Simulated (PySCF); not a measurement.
PySCF input file for C₂H₆BFO₂, SMILES COB(F)OC, PBE/def2-TZVP. Coordinates come from a ωB97X-D3(BJ)/def2-SVP optimisation. The values are those of a single conformer.

```python
import numpy as np
from pyscf import gto, scf, dft, lo
from pyscf.data import radii
from pyscf.prop.polarizability import rks as pol

mol = gto.M(
    atom='''
    B    -0.30687981    0.03058064    0.32493563
    F    -0.68226584   -0.28550507    1.57239744
    O     0.87869495   -0.39928452   -0.17833533
    C     1.78346719   -1.19215164    0.56565584
    H     1.38534053   -1.43926975    1.56175551
    H     1.98280453   -2.12584105    0.01656613
    H     2.73371362   -0.64768160    0.68452888
    O    -1.14784620    0.78949792   -0.41371203
    C    -0.80298553    1.15049349   -1.73630854
    H    -0.66886709    0.26008773   -2.37252638
    H    -1.61966955    1.76305764   -2.14463165
    H     0.13178979    1.73453096   -1.76165244
    ''',
    basis='def2-TZVP',
    charge=0,
    spin=0,
    max_memory=1600,
    verbose=4,
)
mf = dft.RKS(mol, xc='pbe').density_fit(auxbasis='def2-universal-jkfit')
mf.grids.level = 3
mf.conv_tol = 1e-10
mf.max_cycle = 100
mf.kernel()
mf.analyze()

# [left out here: the lines that compute and print the populations, bond orders and multipoles]
```

Output:

```
[...]
MO #173 energy= 4.08465675222243   occ= 0
MO #174 energy= 4.15594373786184   occ= 0
MO #175 energy= 4.21965887896472   occ= 0
MO #176 energy= 4.2527511818202    occ= 0
MO #177 energy= 4.26030287117043   occ= 0
MO #178 energy= 4.36141657795491   occ= 0
MO #179 energy= 4.46798143176445   occ= 0
MO #180 energy= 4.60329367933504   occ= 0
MO #181 energy= 5.13487808884601   occ= 0
MO #182 energy= 5.20870025712694   occ= 0
MO #183 energy= 5.21003384283474   occ= 0
MO #184 energy= 5.27195969722644   occ= 0
MO #185 energy= 5.378393210702     occ= 0
MO #186 energy= 5.53048937120275   occ= 0
MO #187 energy= 5.57228551262381   occ= 0
MO #188 energy= 5.5896431669176    occ= 0
MO #189 energy= 5.6795882225434    occ= 0
MO #190 energy= 5.7763553080878    occ= 0
MO #191 energy= 5.87045012214443   occ= 0
MO #192 energy= 5.95872244841138   occ= 0
MO #193 energy= 6.11559090119898   occ= 0
MO #194 energy= 6.32507484297606   occ= 0
MO #195 energy= 6.41437279063078   occ= 0
MO #196 energy= 6.51241094002916   occ= 0
MO #197 energy= 6.5558199974163    occ= 0
MO #198 energy= 6.62847017970397   occ= 0
MO #199 energy= 6.64718508903394   occ= 0
MO #200 energy= 6.72842726169484   occ= 0
MO #201 energy= 6.74177470987163   occ= 0
MO #202 energy= 6.77564476347779   occ= 0
MO #203 energy= 6.86505347685825   occ= 0
MO #204 energy= 6.89621770425721   occ= 0
MO #205 energy= 6.945950437202     occ= 0
MO #206 energy= 6.97750576002884   occ= 0
MO #207 energy= 7.01434669600573   occ= 0
MO #208 energy= 7.04694228579725   occ= 0
MO #209 energy= 7.11884897939691   occ= 0
MO #210 energy= 7.2665999179217    occ= 0
MO #211 energy= 7.55572273960981   occ= 0
MO #212 energy= 8.23252799166936   occ= 0
MO #213 energy= 8.3183525669555    occ= 0
MO #214 energy= 8.618056610148     occ= 0
MO #215 energy= 8.7568986562638    occ= 0
MO #216 energy= 8.99161492462618   occ= 0
MO #217 energy= 16.0457606408146   occ= 0
MO #218 energy= 22.0373943211919   occ= 0
MO #219 energy= 22.0837549114377   occ= 0
MO #220 energy= 43.3820125283664   occ= 0
MO #221 energy= 43.5316817228366   occ= 0
MO #222 energy= 56.721771959949    occ= 0
 ** Mulliken pop on meta-lowdin orthogonal AOs  **
 ** Mulliken pop  **
pop of  0 B 1s            1.99950
pop of  0 B 2s            0.57003
pop of  0 B 3s            0.00921
pop of  0 B 4s            0.00059
pop of  0 B 5s            0.00126
pop of  0 B 2px           0.61469
pop of  0 B 2py           0.57675
pop of  0 B 2pz           0.56050
pop of  0 B 3px           0.01687
pop of  0 B 3py           0.00849
pop of  0 B 3pz           0.01794
pop of  0 B 4px           0.00224
pop of  0 B 4py           0.00117
pop of  0 B 4pz           0.00263
pop of  0 B 3dxy          0.00292
pop of  0 B 3dyz          0.00362
pop of  0 B 3dz^2         0.00312
pop of  0 B 3dxz          0.00350
pop of  0 B 3dx2-y2       0.00437
pop of  0 B 4dxy          0.00051
pop of  0 B 4dyz          0.00038
pop of  0 B 4dz^2         0.00101
pop of  0 B 4dxz          0.00085
pop of  0 B 4dx2-y2       0.00043
pop of  0 B 4f-3          0.00068
pop of  0 B 4f-2          0.00057
pop of  0 B 4f-1          0.00065
pop of  0 B 4f+0          0.00038
pop of  0 B 4f+1          0.00040
pop of  0 B 4f+2          0.00036
pop of  0 B 4f+3          0.00040
pop of  1 F 1s            1.99995
pop of  1 F 2s            1.77615
pop of  1 F 3s            0.00317
pop of  1 F 4s            0.00080
pop of  1 F 5s            0.00003
pop of  1 F 2px           1.89267
pop of  1 F 2py           1.86827
pop of  1 F 2pz           1.74503
pop of  1 F 3px           0.00236
pop of  1 F 3py           0.00188
pop of  1 F 3pz           0.00055
pop of  1 F 4px           0.00013
pop of  1 F 4py           0.00016
pop of  1 F 4pz           0.00035
pop of  1 F 3dxy          0.00028
pop of  1 F 3dyz          0.00167
pop of  1 F 3dz^2         0.00352
pop of  1 F 3dxz          0.00176
pop of  1 F 3dx2-y2       0.00021
pop of  1 F 4dxy          0.00004
pop of  1 F 4dyz          0.00021
pop of  1 F 4dz^2         0.00055
pop of  1 F 4dxz          0.00024
pop of  1 F 4dx2-y2       0.00003
pop of  1 F 4f-3          0.00000
pop of  1 F 4f-2          0.00003
pop of  1 F 4f-1          0.00009
pop of  1 F 4f+0          0.00015
pop of  1 F 4f+1          0.00010
pop of  1 F 4f+2          0.00002
pop of  1 F 4f+3          0.00000
pop of  2 O 1s            1.99993
pop of  2 O 2s            1.54177
pop of  2 O 3s            0.00337
pop of  2 O 4s            0.00074
pop of  2 O 5s            0.00004
pop of  2 O 2px           1.47870
pop of  2 O 2py           1.61699
pop of  2 O 2pz           1.71226
pop of  2 O 3px           0.00355
pop of  2 O 3py           0.00338
pop of  2 O 3pz           0.00355
pop of  2 O 4px           0.00032
pop of  2 O 4py           0.00026
pop of  2 O 4pz           0.00034
pop of  2 O 3dxy          0.00150
pop of  2 O 3dyz          0.00197
pop of  2 O 3dz^2         0.00152
pop of  2 O 3dxz          0.00249
pop of  2 O 3dx2-y2       0.00110
pop of  2 O 4dxy          0.00019
pop of  2 O 4dyz          0.00011
pop of  2 O 4dz^2         0.00009
pop of  2 O 4dxz          0.00018
pop of  2 O 4dx2-y2       0.00016
pop of  2 O 4f-3          0.00031
pop of  2 O 4f-2          0.00029
pop of  2 O 4f-1          0.00003
pop of  2 O 4f+0          0.00014
pop of  2 O 4f+1          0.00008
pop of  2 O 4f+2          0.00011
pop of  2 O 4f+3          0.00027
pop of  3 C 1s            1.99985
pop of  3 C 2s            1.02255
pop of  3 C 3s            0.00344
pop of  3 C 4s            0.00118
pop of  3 C 5s            0.00008
pop of  3 C 2px           0.99624
pop of  3 C 2py           1.03300
pop of  3 C 2pz           1.05321
pop of  3 C 3px           0.00419
pop of  3 C 3py           0.00418
pop of  3 C 3pz           0.00481
pop of  3 C 4px           0.00053
pop of  3 C 4py           0.00042
pop of  3 C 4pz           0.00041
pop of  3 C 3dxy          0.00188
pop of  3 C 3dyz          0.00155
pop of  3 C 3dz^2         0.00166
pop of  3 C 3dxz          0.00178
pop of  3 C 3dx2-y2       0.00220
pop of  3 C 4dxy          0.00009
pop of  3 C 4dyz          0.00021
pop of  3 C 4dz^2         0.00024
pop of  3 C 4dxz          0.00013
pop of  3 C 4dx2-y2       0.00010
pop of  3 C 4f-3          0.00056
pop of  3 C 4f-2          0.00043
pop of  3 C 4f-1          0.00019
pop of  3 C 4f+0          0.00033
pop of  3 C 4f+1          0.00039
pop of  3 C 4f+2          0.00019
pop of  3 C 4f+3          0.00008
pop of  4 H 1s            0.87340
pop of  4 H 2s            0.00513
pop of  4 H 3s            0.00285
pop of  4 H 2px           0.00027
pop of  4 H 2py           0.00015
pop of  4 H 2pz           0.00065
pop of  5 H 1s            0.86972
pop of  5 H 2s            0.00457
pop of  5 H 3s            0.00270
pop of  5 H 2px           0.00009
pop of  5 H 2py           0.00051
pop of  5 H 2pz           0.00031
pop of  6 H 1s            0.87055
pop of  6 H 2s            0.00456
pop of  6 H 3s            0.00270
pop of  6 H 2px           0.00053
pop of  6 H 2py           0.00029
pop of  6 H 2pz           0.00011
pop of  7 O 1s            1.99993
pop of  7 O 2s            1.54226
pop of  7 O 3s            0.00359
pop of  7 O 4s            0.00074
pop of  7 O 5s            0.00003
pop of  7 O 2px           1.74070
pop of  7 O 2py           1.67991
pop of  7 O 2pz           1.37262
pop of  7 O 3px           0.00341
pop of  7 O 3py           0.00342
pop of  7 O 3pz           0.00473
pop of  7 O 4px           0.00040
pop of  7 O 4py           0.00033
pop of  7 O 4pz           0.00013
pop of  7 O 3dxy          0.00290
pop of  7 O 3dyz          0.00114
pop of  7 O 3dz^2         0.00140
pop of  7 O 3dxz          0.00221
pop of  7 O 3dx2-y2       0.00181
pop of  7 O 4dxy          0.00028
pop of  7 O 4dyz          0.00015
pop of  7 O 4dz^2         0.00008
pop of  7 O 4dxz          0.00015
pop of  7 O 4dx2-y2       0.00015
pop of  7 O 4f-3          0.00007
pop of  7 O 4f-2          0.00032
pop of  7 O 4f-1          0.00022
pop of  7 O 4f+0          0.00028
pop of  7 O 4f+1          0.00014
pop of  7 O 4f+2          0.00009
pop of  7 O 4f+3          0.00007
pop of  8 C 1s            1.99985
pop of  8 C 2s            1.02153
pop of  8 C 3s            0.00347
pop of  8 C 4s            0.00113
pop of  8 C 5s            0.00008
pop of  8 C 2px           1.12993
pop of  8 C 2py           1.12599
pop of  8 C 2pz           0.82258
pop of  8 C 3px           0.00417
pop of  8 C 3py           0.00335
pop of  8 C 3pz           0.00593
pop of  8 C 4px           0.00035
pop of  8 C 4py           0.00037
pop of  8 C 4pz           0.00060
pop of  8 C 3dxy          0.00137
pop of  8 C 3dyz          0.00242
pop of  8 C 3dz^2         0.00235
pop of  8 C 3dxz          0.00186
pop of  8 C 3dx2-y2       0.00104
pop of  8 C 4dxy          0.00023
pop of  8 C 4dyz          0.00013
pop of  8 C 4dz^2         0.00006
pop of  8 C 4dxz          0.00027
pop of  8 C 4dx2-y2       0.00013
pop of  8 C 4f-3          0.00080
pop of  8 C 4f-2          0.00024
pop of  8 C 4f-1          0.00045
pop of  8 C 4f+0          0.00045
pop of  8 C 4f+1          0.00013
pop of  8 C 4f+2          0.00009
pop of  8 C 4f+3          0.00001
pop of  9 H 1s            0.87905
pop of  9 H 2s            0.00464
pop of  9 H 3s            0.00273
pop of  9 H 2px           0.00010
pop of  9 H 2py           0.00058
pop of  9 H 2pz           0.00032
pop of  10 H 1s           0.86454
pop of  10 H 2s           0.00471
pop of  10 H 3s           0.00271
pop of  10 H 2px          0.00044
pop of  10 H 2py          0.00026
pop of  10 H 2pz          0.00015
pop of  11 H 1s           0.87903
pop of  11 H 2s           0.00465
pop of  11 H 3s           0.00274
pop of  11 H 2px          0.00058
pop of  11 H 2py          0.00025
pop of  11 H 2pz          0.00017
 [note: PySCF takes these on meta-Lowdin orbitals]
 ** Mulliken atomic charges  **
charge of    0B =      0.59398
charge of    1F =     -0.30040
charge of    2O =     -0.37572
charge of    3C =     -0.13607
charge of    4H =      0.11755
charge of    5H =      0.12210
charge of    6H =      0.12127
charge of    7O =     -0.36368
charge of    8C =     -0.13136
charge of    9H =      0.11256
charge of   10H =      0.12719
charge of   11H =      0.11258
Dipole moment(X, Y, Z, Debye):  1.61690, -0.39015, -1.15497
Mulliken charges [ 0.3588 -0.234  -0.2347 -0.2088  0.1266  0.1257  0.1253 -0.2323 -0.1956
  0.1179  0.1331  0.1179] spin [0. 0. 0. 0. 0. 0. 0. 0. 0. 0. 0. 0.]
lowdin charges [-1.1104  0.3276  0.3567 -0.3105  0.1195  0.1136  0.1135  0.3606 -0.3129
  0.1141  0.1141  0.1141] spin [0. 0. 0. 0. 0. 0. 0. 0. 0. 0. 0. 0.]
meta_lowdin charges [ 0.594  -0.3004 -0.3757 -0.1361  0.1175  0.1221  0.1213 -0.3637 -0.1314
  0.1126  0.1272  0.1126] spin [0. 0. 0. 0. 0. 0. 0. 0. 0. 0. 0. 0.]
IAO charges [ 0.6658 -0.3257 -0.4035 -0.2174  0.1444  0.1518  0.1509 -0.3923 -0.2123
  0.1404  0.1575  0.1404] spin [0. 0. 0. 0. 0. 0. 0. 0. 0. 0. 0. 0.]
bond order B1-F2: Mayer 1.183, Wiberg (Lowdin) 2.029
bond order B1-O3: Mayer 1.272, Wiberg (Lowdin) 1.845
bond order B1-C4: Mayer 0.051, Wiberg (Lowdin) 0.258
bond order O3-C4: Mayer 0.935, Wiberg (Lowdin) 1.410
bond order C4-H5: Mayer 0.962, Wiberg (Lowdin) 0.917
bond order C4-H6: Mayer 0.966, Wiberg (Lowdin) 0.936
bond order C4-H7: Mayer 0.966, Wiberg (Lowdin) 0.936
bond order B1-O8: Mayer 1.344, Wiberg (Lowdin) 1.866
bond order O3-O8: Mayer 0.002, Wiberg (Lowdin) 0.102
bond order B1-C9: Mayer 0.045, Wiberg (Lowdin) 0.273
bond order O8-C9: Mayer 0.944, Wiberg (Lowdin) 1.406
bond order C9-H10: Mayer 0.966, Wiberg (Lowdin) 0.928
bond order C9-H11: Mayer 0.967, Wiberg (Lowdin) 0.936
bond order C9-H12: Mayer 0.966, Wiberg (Lowdin) 0.927
dipole / D [ 1.6169 -0.3902 -1.155 ] traceless quadrupole (Buckingham) / D A [[-1.0785 -1.5231  5.2125]
 [-1.5231  1.9201 -2.4039]
 [ 5.2125 -2.4039 -0.8416]]
ESP charges [ 0.8106 -0.3342 -0.2847 -0.3508  0.1454  0.1477  0.147  -0.4184 -0.1466
  0.0759  0.1341  0.0741]
Isotropic polarizability 47.7289771054
Polarizability anisotropy 4.26353201753
 [note: PySCF takes this from the diagonal elements alone, so it depends on the molecule's orientation. The off-diagonal elements are large here (xy -6.94, xz 2.94, yz -5.52 bohr^3), and the true, rotation-invariant anisotropy is much larger]
```

Self-consistency was reached.

Cost: roughly 2.1 core-minutes.
